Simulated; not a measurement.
`OB([SiH3])CF` + NH₃ → `NB([SiH3])CF` + H₂O  (ligand exchange at a B–O bond)

Gas-phase electronic energies from the program, PBE0-D4/def2-TZVP geometries. CCSD(T)/CBS adds triple-zeta CCSD(T) − MP2 to the extrapolated MP2 energy (def2 sets, frozen cores). This one scheme is used for every species. Functionals use def2-TZVPP. Each species was taken in one conformer, which may not be the lowest.

```
          level  ΔE (kcal/mol)
      r2SCAN-D4           -2.6
         r2SCAN           -2.4
CCSD/def2-TZVPP           -2.4
  HF/def2-QZVPP           -0.1
```

Task: What does CCSD(T)/CBS give? (Best estimate.)

Result: The calculation gave: -3.4 kcal/mol. The listed levels differ from it by 0.8, 1.0, 1.0, 3.3 kcal/mol.

Largest T1 diagnostic among the species: 0.013.

In def2-TZVPP, CCSD(T) changes the Hartree–Fock value by −2.7 kcal/mol (the triples alone add −0.3 kcal/mol) and MP2 changes it by −3.4 kcal/mol.

CCSD(T)/CBS has its own doubt, a few kJ/mol and more with outer-core shells, so smaller differences from it don't rank the levels.

Wall-clock times of runs on species here (3 to 12 atoms): PBE0-D4/def2-TZVPP single point (4 runs), 0.2 to 2.7 s each; CCSD(T)/def2-TZVPP single point (4 runs), 0.3 s to 2.8 min each. They ran on 2 to 4 threads of AMD EPYC 7R13 or Arm Neoverse V2 (where recorded). Some hosts were shared with other jobs. The program was a development build.
